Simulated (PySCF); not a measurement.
## Isotropic susceptibility

Method: GIAO CAM-B3LYP/pcSseg-1 magnetisability, rotational g tensor and spin-rotation constants, non-relativistic, gas phase (PySCF). Geometry: GFN2-xTB.

Each molecule in one low-energy conformer.

The calculation is non-relativistic, which matters for the atoms heavier than Zn.

Task: Give the isotropic susceptibility and related values for:
- C/C(Br)=C\CC#N
- CC(C)=C(Br)C#N
- N#CCC1(Br)CC1
- C/C(=C/Br)CC#N
- C/C(=C\Br)CC#N
- CC#[C][AlH][N](C)C
- C/C(Br)=C(\C)C#N
- CC1=C[C@@H](F)CCS1
- C/C(Br)=C/CC#N
- C/C(Br)=C(/C)C#N

Result: 
| molecule | χ, cgs (10⁻⁶ cm³/mol) | magnetisability anisotropy (10⁻³⁰ J/T²) |
| --- | --- | --- |
| C/C(Br)=C\CC#N | -79.8 | 192 |
| CC(C)=C(Br)C#N | -81.1 | 83 |
| N#CCC1(Br)CC1 | -88.5 | 378 |
| C/C(=C/Br)CC#N | -82.0 | 248 |
| C/C(=C\Br)CC#N | -81.8 | 248 |
| CC#[C][AlH][N](C)C | -75.9 | 167 |
| C/C(Br)=C(\C)C#N | -80.1 | 92 |
| CC1=C[C@@H](F)CCS1 | -82.9 | 170 |
| C/C(Br)=C/CC#N | -81.2 | 198 |
| C/C(Br)=C(/C)C#N | -80.9 | 101 |

Cost: 10 timed runs behind this (inputs of 13 to 17 atoms) took 34 to 83 s of wall time each (median 49 s), on one thread of various Arm Neoverse and Intel Xeon processors. The hosts were shared, so the times are rough.
